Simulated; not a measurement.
`FB1N[SiH2]1` + CH₄ → `CB1N[SiH2]1` + H–F  (formal exchange of groups at a B–F bond)

Program: an electronic-structure code. Geometries: PBE0-D4/def2-TZVP. ΔE: electronic, gas phase. CCSD(T)/CBS adds triple-zeta CCSD(T) − MP2 to the extrapolated MP2 energy (def2 sets, frozen cores). This one scheme is used for every species. DFT in def2-TZVPP.

```csv
level,ΔE (kJ/mol)
B97M-V,126.2
r2SCANh-D4,119.6
BHLYP-D4,123.8
revPBE,116.8
RPA@PBE/def2-TZVPP,114.1
HF/def2-SVP,140.9
CCSD/def2-SVP,132.5
CCSD/CBS(def2),111.7
```

Question: What does CCSD(T)/CBS give? (An estimate is asked.)

Answer: Computed: +109.6 kJ/mol. The listed levels differ from it by 16.6, 10.0, 14.2, 7.2, 4.5, 31.3, 22.9, 2.1 kJ/mol.

Question: What do rigid-rotor, harmonic-oscillator terms from PBE0-D4/def2-TZVP frequencies (298.15 K, 1 bar) make of the CCSD(T)/CBS value? (Estimate.)

Answer: Computed: ΔZPE = -3.8 kJ/mol, ΔH = +107.5 kJ/mol, ΔS = 9 J/(mol·K), ΔG = +104.7 kJ/mol.

Largest T1 diagnostic among the species: 0.014.

The D4 term adds −5.3 kJ/mol with B3LYP and −3.1 kJ/mol with PBE0; it sums over pairs of atoms, weighted by their polarisabilities, and B3LYP, whose exchange is more repulsive, gets the larger term. In def2-TZVPP, CCSD(T) changes the Hartree–Fock value by −21.4 kJ/mol (the triples alone add −2.1 kJ/mol) and MP2 changes it by −24.0 kJ/mol. At CCSD(T), def2-SVP lies +22.5 kJ/mol from the extrapolated value and def2-TZVPP +3.7 kJ/mol.

B3LYP here is the variant with VWN-RPA as its local correlation; programs differ in this.

CCSD(T)/CBS has its own doubt, a few kJ/mol and more with outer-core shells, so smaller differences from it don't rank the levels.

Wall times of runs on species here (2 to 10 atoms): CCSD(T)/def2-SVP single point (4 runs), 0.15 to 2.9 s each; BHLYP-D4/def2-TZVPP single point (4 runs), 0.2 to 3.1 s each; PBE0-D4/def2-TZVP relaxation (4 runs), 0.76 to 24 s each; PBE0-D4/def2-TZVP vibrational analysis (4 runs), 1.2 s to 2 min each. They ran on 2 threads of Arm Neoverse V1 or Arm Neoverse V2 (where recorded). Some hosts were shared, so the times are rough. The program was a development build.
